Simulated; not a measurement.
The numbers below are computed, except where a source is named.
Q: The mean radii <r> (bohr) of the occupied orbitals of an atom or ion are listed with their occupations. Code: a radial shooting solver on a logarithmic mesh with Libxc functionals. Model: Dirac Kohn-Sham, PBEsol, spin-unpolarised, spherical densities, finite nucleus; Fermi nuclear charge, rms radius of each element as measured or else 0.836 A^(1/3) + 0.57 fm.

| orbital | occ. | <r> |
|---|---|---|
| 1s1/2 | 2 | 0.01389 |
| 2s1/2 | 2 | 0.05752 |
| 2p1/2 | 2 | 0.04661 |
| 2p3/2 | 4 | 0.05670 |
| 3s1/2 | 2 | 0.1497 |
| 3p1/2 | 2 | 0.1406 |
| 3p3/2 | 4 | 0.1588 |
| 3d3/2 | 4 | 0.1370 |
| 3d5/2 | 6 | 0.1424 |
| 4s1/2 | 2 | 0.3259 |
| 4p1/2 | 2 | 0.3243 |
| 4p3/2 | 4 | 0.3606 |
| 4d3/2 | 4 | 0.3579 |
| 4d5/2 | 6 | 0.3689 |
| 4f5/2 | 6 | 0.3597 |
| 4f7/2 | 8 | 0.3652 |
| 5s1/2 | 2 | 0.6830 |
| 5p1/2 | 2 | 0.7116 |
| 5p3/2 | 4 | 0.7911 |
| 5d3/2 | 4 | 0.8918 |
| 5d5/2 | 6 | 0.9204 |
| 6s1/2 | 2 | 1.513 |
| 6p1/2 | 2 | 1.692 |
| 6p3/2 | 4 | 1.918 |
| 5f5/2 | 2 | 1.530 |
| 6d3/2 | 1 | 2.743 |

Name the element and its charge. Open shells, if any, fill j = l - 1/2 first.

A: Z = 91, protactinium, charge +2: Pa2+ in [Rn] 5f2 6d1. The 1s radius gives Z: for a bare nucleus <r> = (2 gamma + 1)/(2Z) with gamma = sqrt(1 - (Z/c)^2), 0.01371 bohr for Z = 91, and screening makes it slightly larger (0.01389 here). The occupations add up to 89, and the charge is Z minus that.

The calculation behind this needed 0.27 s on one thread (processor not recorded).
